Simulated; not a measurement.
Fe, configuration [Ar] 3d6 4s2. Calculated with a radial shooting solver on a logarithmic mesh with Libxc functionals: scalar-relativistic Kohn-Sham, Wu-Cohen GGA, spin-polarised, spherical densities, finite nucleus; open shells are filled with parallel spins first; Fermi nuclear charge, rms radius 3.7377 fm.

X-ray form factor f0, the Fourier transform of the density (f0(0) = 26):

| sin(theta)/lambda (1/angstrom) | f0 (electrons) |
|---|---|
| 0.05 | 25.332 |
| 0.1 | 23.721 |
| 0.15 | 21.826 |
| 0.2 | 19.987 |
| 0.25 | 18.274 |
| 0.3 | 16.678 |
| 0.4 | 13.832 |
| 0.5 | 11.526 |
| 0.6 | 9.788 |
| 0.8 | 7.664 |
| 1 | 6.544 |
| 1.25 | 5.585 |
| 1.5 | 4.714 |
| 2 | 3.191 |

Cost: the calculation behind this took 0.21 s (wall time) on one thread (processor not recorded).
